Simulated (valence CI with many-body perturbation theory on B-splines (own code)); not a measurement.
**Energy levels of Np XII**

Computed by relativistic CI+MBPT: four valence electrons over a frozen Dirac-Fock core [Xe] 4f14 5d10, a basis of 8 s, 8 p, 9 d, 9 f, 6 g, 3 h, 2 i functions for each j, with the one-electron correlation potential Σ1 (screened to all orders), the two-electron term Σ2, the three-electron term Σ3, Breit, model QED; selected single and double excitations, second order for the rest, scaled by the run's own slope (own B-spline code, finite nucleus).

No measured levels were compared; by estimate levels hold to about 250 cm⁻¹ or 0.2 % of their energy and the worst to 1 %, as in measured heavy ions of charge 2 to 7; those with d or f electrons hold less well. Core correlation moves these levels by up to 22000 cm⁻¹, and in measured spectra 5 to 20 % of such shifts remained as error; rates that hang on mixing are uncertain with them.

Levels 46 to 84 of 84, with energies above the lowest level, (6s^2 6p1/2^2) J=0. "Leading %" is the weight of the configuration and term that name the level; weights of strongly mixed levels are sums over their largest components and can fall short, so below about 35 % the name and the second component can differ from the true leading terms, or belong to a minority configuration. In the jj column 3d3/2^4 stands for four electrons in 3d with j = 3/2.

| No. | Configuration | Term | J | E (eV) | Leading % | g | Leading jj |
| --- | --- | --- | --- | --- | --- | --- | --- |
| 46 | 5f6s6p² | ⁵G° | 5 | 50.787 | 62 | 1.250 | 5f7/2 6s 6p1/2 6p3/2 (76 %) |
| 47 | 5f6s6p² | ⁵D° | 3 | 51.183 | 38 | 1.202 | 5f7/2 6s 6p1/2 6p3/2 (76 %) |
| 48 | 5f²6s6p | ⁵I° | 4 | 51.237 | 33 | 0.963 | 5f5/2^2 6s 6p1/2 (40 %) |
| 49 | 5f6s6p² | ⁵F° | 2 | 51.298 | 18 | 1.027 | 5f5/2 6s 6p1/2 6p3/2 (38 %) |
| 50 | 5f6s6p² | ⁵F° | 5 | 51.415 | 30 | 1.199 | 5f7/2 6s 6p1/2 6p3/2 (40 %) |
| 51 | 5f²6s6p | ⁵G° | 2 | 51.791 | 16 | 1.039 | 5f7/2 6s 6p1/2 6p3/2 (36 %) |
| 52 | 5f6s6p² | ⁵F° | 3 | 51.792 | 20 | 1.118 | 5f5/2 6s 6p1/2 6p3/2 (42 %) |
| 53 | 6s6p³ | ³P° | 0 | 51.810 | 31 |  | 5f5/2 6s 6p1/2 6p3/2 (59 %) |
| 54 | 5f6s6p² | ⁵D° | 1 | 51.813 | 28 | 1.011 | 5f5/2 6s 6p1/2 6p3/2 (72 %) |
| 55 | 5f6s6p² | ³G° | 4 | 52.219 | 25 | 1.097 | 5f5/2 6s 6p1/2 6p3/2 (46 %) |
| 56 | 5f²6s6p | ⁵I° | 5 | 52.277 | 50 | 1.005 | 5f5/2 5f7/2 6s 6p1/2 (51 %) |
| 57 | 5f²6s6p | ⁵G° | 2 | 52.331 | 41 | 0.832 | 5f5/2^2 6s 6p1/2 (40 %) |
| 58 | 5f6s6p² | ³G° | 3 | 52.585 | 12 | 0.981 | 5f5/2 6s 6p1/2 6p3/2 (30 %) |
| 59 | 5f6s6p² | ³H° | 6 | 52.718 | 46 | 1.242 | 5f7/2 6s 6p1/2 6p3/2 (87 %) |
| 60 | 5f²6s6p | ⁵G° | 5 | 52.811 | 14 | 1.132 | 5f5/2 5f7/2 6s 6p1/2 (42 %) |
| 61 | 6s6p³ | ³D° | 3 | 52.855 | 41 | 1.203 | 6s 6p1/2 6p3/2^2 (41 %) |
| 62 | 5f6s6p² | ³F° | 4 | 52.886 | 19 | 1.161 | 5f7/2 6s 6p1/2 6p3/2 (50 %) |
| 63 | 5f6s6p² | ³F° | 2 | 52.888 | 16 | 1.031 | 5f5/2 6s 6p1/2 6p3/2 (38 %) |
| 64 | 5f²6s6p | ⁵G° | 3 | 52.984 | 42 | 0.975 | 5f5/2 5f7/2 6s 6p1/2 (66 %) |
| 65 | 5f²6s6p | ⁵I° | 6 | 53.366 | 38 | 1.137 | 5f5/2 5f7/2 6s 6p1/2 (65 %) |
| 66 | 5f6s6p² | ³F° | 4 | 53.424 | 31 | 1.080 | 5f5/2 5f7/2 6s 6p1/2 (35 %) |
| 67 | 5f²6s6p | ⁵F° | 2 | 53.528 | 21 | 0.955 | 5f5/2 5f7/2 6s 6p1/2 (36 %) |
| 68 | 6s6p³ | ³P° | 0 | 53.558 | 56 |  | 6s 6p1/2 6p3/2^2 (56 %) |
| 69 | 5f²6s6p | ⁵H° | 3 | 53.578 | 17 | 0.925 | 5f5/2^2 6s 6p1/2 (52 %) |
| 70 | 5f6s6p² | ³P° | 1 | 53.580 | 21 | 1.041 | 5f7/2 6s 6p1/2 6p3/2 (27 %) |
| 71 | 5f²6s6p | ⁵G° | 4 | 53.728 | 20 | 1.162 | 5f5/2 5f7/2 6s 6p1/2 (39 %) |
| 72 | 5f6s6p² | ¹D° | 2 | 53.944 | 19 | 1.025 | 5f7/2 6s 6p1/2 6p3/2 (36 %) |
| 73 | 5f²6s6p | ⁵F° | 1 | 53.966 | 22 | 0.742 | 5f5/2^2 6s 6p1/2 (40 %) |
| 74 | 5f6s6p² | ¹G° | 4 | 54.083 | 15 | 0.965 | 5f5/2 6s 6p1/2 6p3/2 (42 %) |
| 75 | 5f²6s6p | ⁵D° | 3 | 54.120 | 12 | 1.045 | 5f5/2 5f7/2 6s 6p1/2 (34 %) |
| 76 | 5f6s6p² | ³G° | 5 | 54.341 | 22 | 1.163 | 5f7/2 6s 6p1/2 6p3/2 (30 %) |
| 77 | 5f²6s6p | ⁵G° | 6 | 54.515 | 44 | 1.224 | 5f7/2^2 6s 6p1/2 (52 %) |
| 78 | 5f6s6p² | ¹F° | 3 | 54.522 | 24 | 1.000 | 5f7/2 6s 6p1/2 6p3/2 (30 %) |
| 79 | 5f²6s6p | ³P° | 2 | 54.759 | 16 | 1.327 | 5f5/2 5f7/2 6s 6p1/2 (42 %) |
| 80 | 6s6p³ | ³P° | 1 | 54.770 | 23 | 1.104 | 6s 6p1/2 6p3/2^2 (40 %) |
| 81 | 5f²6s6p | ⁵D° | 0 | 54.792 | 79 |  | 5f5/2^2 6s 6p1/2 (62 %) |
| 82 | 5f²6s6p | ³H° | 4 | 54.806 | 20 | 1.028 | 5f5/2 5f7/2 6s 6p1/2 (35 %) |
| 83 | 5f6s6p² | ³D° | 2 | 54.867 | 11 | 0.977 | 5f5/2 6s 6p1/2 6p3/2 (26 %) |
| 84 | 5f²6s6p | ⁵G° | 5 | 54.887 | 27 | 1.157 | 5f5/2 5f7/2 6s 6p1/2 (65 %) |

Where two levels of one J and parity lie close, their mixing, g and order are uncertain.

The run behind this took 8.6 min on one thread of Intel Xeon at 2.3 GHz. The host was shared with other jobs.
